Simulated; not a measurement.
The program was given this input:
Input:
```yaml
crystal:
  periodic: [false, false, false]
  atoms:
    - {symbol: N, position_ang: [1.07284404, -0.47233394, -0.03757332]}
    - {symbol: Si, position_ang: [-0.46623376, 0.17659403, 0.02505938]}
    - {symbol: H, position_ang: [1.90814349, 0.00985181, -0.32564380]}
    - {symbol: H, position_ang: [-0.91969709, -0.03779712, 1.41254787]}
    - {symbol: H, position_ang: [-1.29533293, -0.71428448, -0.80899513]}
    - {symbol: H, position_ang: [-0.67574904, 1.57625096, -0.36572701]}
basis:
  gaussian:
    orbitals: pcseg-1.json
hamiltonian:
  xc: pbe0
magnetization: {spin_polarized: true, initial_magnetization: 1}
correlation: {method: ccsd}
```
The basis file holds pcseg-1 in the JSON format of the Basis Set Exchange.

### Question
Estimate the T1 diagnostic that CCSD on PBE0/pcseg-1 returns for this input.

### Answer
0.016

### Question
Predict the SCF-reference <S^2> from CCSD on PBE0/pcseg-1.

### Answer
0.754

### Question
What coupled-cluster correlation energy (without the perturbative part) does CCSD on PBE0/pcseg-1 give?

### Answer
-0.2800 Eh

### Question
What number of basis functions does CCSD on PBE0/pcseg-1 give?

### Answer
52

### Question
Predict the total energy from CCSD on PBE0/pcseg-1.

### Answer
-345.8934 Eh
